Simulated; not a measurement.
Isoelectronic series with 31 electrons, each ion in its NIST ground configuration. All-electron calculation, Dirac Kohn-Sham, PBE, spin-unpolarised, spherical densities, finite nucleus; open shells are shared between the two j in proportion to 2j + 1; Fermi nuclear charge, rms radius of each element as measured or else 0.836 A^(1/3) + 0.57 fm. Program: a radial shooting solver on a logarithmic mesh with Libxc functionals. Total energies (hartree) and orbital eigenvalues (Ry):

Ga: configuration [Ar] 3d10 4s2 4p1; E (hartree) -1944.00807; 4p3/2 -0.18681; 4p1/2 -0.19531; 4s1/2 -0.65761; 3d5/2 -1.39400
Kr5+: configuration [Ar] 3d10 4s2 4p1; E (hartree) -2783.48642; 4p3/2 -5.13206; 4p1/2 -5.21194; 4s1/2 -6.41826; 3d5/2 -11.36116
Nb10+: configuration [Ar] 3d10 4s2 4p1; E (hartree) -3789.45222; 4p3/2 -13.76187; 4p1/2 -13.99397; 4s1/2 -15.90671; 3d5/2 -27.64087
Pd15+: configuration [Ar] 3d10 4s2 4p1; E (hartree) -4964.80267; 4p3/2 -25.72409; 4p1/2 -26.22958; 4s1/2 -28.85289; 3d5/2 -49.70316
Sb20+: configuration [Ar] 3d10 4s2 4p1; E (hartree) -6313.72030; 4p3/2 -40.94794; 4p1/2 -41.89925; 4s1/2 -45.24848; 3d5/2 -77.41564
Ba25+: configuration [Ar] 3d10 4s2 4p1; E (hartree) -7841.4024; 4p3/2 -59.41898; 4p1/2 -61.05214; 4s1/2 -65.14886; 3d5/2 -110.7249
Pm30+: configuration [Ar] 3d10 4s2 4p1; E (hartree) -9554.1350; 4p3/2 -81.14506; 4p1/2 -83.77423; 4s1/2 -88.64515; 3d5/2 -149.6062
Dy35+: configuration [Ar] 3d10 4s2 4p1; E (hartree) -11459.3869; 4p3/2 -106.1462; 4p1/2 -110.1813; 4s1/2 -115.8577; 3d5/2 -194.0486
Lu40+: configuration [Ar] 3d10 4s2 4p1; E (hartree) -13566.2013; 4p3/2 -134.4508; 4p1/2 -140.4190; 4s1/2 -146.9374; 3d5/2 -244.0485
Os45+: configuration [Ar] 3d10 4s2 4p1; E (hartree) -15885.4204; 4p3/2 -166.0937; 4p1/2 -174.6667; 4s1/2 -182.0694; 3d5/2 -299.6067
Tl50+: configuration [Ar] 3d10 4s2 4p1; E (hartree) -18430.0016; 4p3/2 -201.1156; 4p1/2 -213.1438; 4s1/2 -221.4776; 3d5/2 -360.7275
Rn55+: configuration [Ar] 3d10 4s2 4p1; E (hartree) -21215.4023; 4p3/2 -239.5625; 4p1/2 -256.1191; 4s1/2 -265.4314; 3d5/2 -427.4171
Pa60+: configuration [Ar] 3d10 4s2 4p1; E (hartree) -24261.8234; 4p3/2 -281.4850; 4p1/2 -303.9258; 4s1/2 -314.2725; 3d5/2 -499.6811
Cm65+: configuration [Ar] 3d10 4s2 4p1; E (hartree) -27592.4850; 4p3/2 -326.9394; 4p1/2 -356.9796; 4s1/2 -368.4026; 3d5/2 -577.5275
Md70+: configuration [Ar] 3d10 4s2 4p1; E (hartree) -31238.2698; 4p3/2 -375.9856; 4p1/2 -415.8099; 4s1/2 -428.3378; 3d5/2 -660.9612
Sg75+: configuration [Ar] 3d10 4s2 4p1; E (hartree) -35237.8392; 4p3/2 -428.6883; 4p1/2 -481.1026; 4s1/2 -494.7163; 3d5/2 -749.9864

Timing: 16 timed runs behind this needed 0.09 to 0.14 s of wall time each (median 0.1 s), on one thread (processor not recorded).
